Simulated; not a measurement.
The einsteinium ion Es+ inside a hard spherical wall (all orbitals vanish at R), configuration held at [Rn] 5f11 7s1 and not refilled when levels cross. All-electron calculation, scalar-relativistic Kohn-Sham, LDA (Slater exchange, Perdew-Wang correlation), spin-polarised, spherical densities, finite nucleus; open shells are filled with parallel spins first (spin-orbit coupling, left out, can overturn this in heavy ions); Fermi nuclear charge, rms radius 5.85 fm (estimated from 0.836 A^(1/3) + 0.57 fm). Program: a radial shooting solver on a logarithmic mesh with Libxc functionals. Eigenvalues in eV for spin up, with the zero of energy where the potential of the charges vanishes at infinity; a dash marks a level that is unbound or too diffuse for the functional's potential to be trusted. A positive occupied level is held by the wall or, in an anion where self-interaction has pushed it up, behind a barrier. The pressure on the wall is -dE/dV.

R (bohr),E (hartree),kinetic (hartree),e(6s),e(6p),e(5f),e(7s),"e(6d, empty)","e(7p, empty)",pressure (GPa)
free,-33778.0908,41031.708,-65.688,-32.080,-12.211,-10.097,-6.984,-5.489,0
10,-33778.0906,41031.710,-65.680,-32.071,-12.202,-10.089,-6.973,-5.411,0.00406
8,-33778.0888,41031.730,-65.602,-31.997,-12.126,-9.994,-6.877,-4.993,0.0959
6,-33778.0649,41031.903,-65.103,-31.528,-11.629,-9.100,-6.181,-2.617,2.11
5,-33777.9987,41032.282,-64.289,-30.787,-10.797,-7.092,-4.889,1.536,11.2
4,-33777.7223,41033.740,-62.061,-28.738,-8.410,-0.466,-1.126,13.063,81.1
3,-33776.0831,41041.844,-54.061,-20.380,0.709,26.385,12.935,52.097,997
2.5,-33772.5182,41057.851,-42.382,-6.332,14.029,68.547,34.568,106.65,4540
1.5,-33705.6842,41308.010,99.926,178.15,132.59,504.46,276.11,609.37,234000

Cost: 9 timed runs behind this needed 0.37 to 0.49 s of wall time each (median 0.44 s), on one thread of Arm Neoverse N1. The hosts were shared, so the times are rough.
